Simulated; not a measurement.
The gradient vanishes at this geometry of C2H6Cl2Si (drawn as ClCC[SiH2]Cl).

```xyz
11

Cl    -1.5350    -0.3924     1.7512
C     -1.4317    -0.2249    -0.0243
C     -0.2008     0.5461    -0.4523
Si     1.4502    -0.1959     0.0589
Cl     2.1449     0.6061     1.8188
H     -1.4316    -1.2383    -0.4258
H     -2.3494     0.2727    -0.3370
H     -0.1977     0.6010    -1.5488
H     -0.2507     1.5770    -0.0895
H      2.4674     0.1137    -0.9757
H      1.3342    -1.6653     0.2244
```
Charge 0, spin multiplicity 1.

Q: A frequency calculation with PBE0/def2-TZVP, restricted follows. What does it show?

A: Minimum. Harmonic wavenumbers (cm⁻¹): 48, 75, 171, 214, 348, 521, 579, 653, 683, 726, 759, 889, 934, 950, 1031, 1133, 1189, 1299, 1324, 1427, 1487, 2236, 2243, 3039, 3089, 3101, 3146. Another start of this set ends 0.090 eV lower at this level (same bonds; that end against this one: another conformation, Cl–C–C–Si torsions 179° against 60°; C1).
